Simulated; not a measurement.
Results of a calculation; reference values are marked as such.
Yb2+, 68 electrons, occupied as [Xe] 4f14. Level of theory: Dirac Kohn-Sham, PBEsol, spin-unpolarised, spherical densities, finite nucleus; Fermi nuclear charge, rms radius 5.3108 fm (a radial shooting solver on a logarithmic mesh with Libxc functionals).

Normalised radial functions P(r) = r R(r) (large component), r in bohr:

r            4d3/2    4d5/2    5s1/2
0.0007182   0.0000   0.0000   0.0404
0.0009503   0.0000   0.0000   0.0505
0.001257    0.0001   0.0000   0.0628
0.001664    0.0001   0.0000   0.0773
0.002201    0.0002   0.0001   0.0941
0.002913    0.0004   0.0002   0.1129
0.003854    0.0008   0.0004   0.1326
0.005099    0.0015   0.0010   0.1512
0.006747    0.0031   0.0021   0.1652
0.008927    0.0062   0.0046   0.1693
0.01181     0.0126   0.0098   0.1559
0.0155      0.0247   0.0202   0.1184
0.02051     0.0486   0.0413   0.0479
0.02714     0.0929   0.0815  -0.0536
0.03591     0.1705   0.1536  -0.1683
0.04751     0.2956   0.2724  -0.2542
0.06287     0.4740   0.4457  -0.2492
0.08318     0.6825   0.6541  -0.1046
0.1101      0.8422   0.8235   0.1517
0.1456      0.8122   0.8159   0.3642
0.1927      0.4501   0.4838   0.3127
0.2549     -0.2464  -0.1898  -0.0676
0.3373     -1.0215  -0.9663  -0.4911
0.4463     -1.4677  -1.4404  -0.4955
0.5905     -1.3696  -1.3777   0.0488
0.7814     -0.9060  -0.9334   0.7384
1.034      -0.4280  -0.4530   1.0678
1.368      -0.1395  -0.1526   0.9098
1.81       -0.0292  -0.0333   0.5194
2.395      -0.0035  -0.0042   0.1974
3.169      -0.0002  -0.0003   0.0468
4.192      0.0000  0.0000   0.0062

4d3/2: eigenvalue -197.50 eV, 1 radial node at r = 0.233 bohr, <r> = 0.554 bohr, 90 % of the charge inside 0.834 bohr. 4d5/2: eigenvalue -188.33 eV, 1 radial node at r = 0.238 bohr, <r> = 0.565 bohr, 90 % of the charge inside 0.851 bohr. 5s1/2: eigenvalue -69.621 eV, 4 radial nodes at r = 0.0236, 0.0940, 0.245, 0.579 bohr, <r> = 1.21 bohr, 90 % of the charge inside 1.75 bohr.

The run behind this needed 0.16 s (wall time) on one thread (processor not recorded).
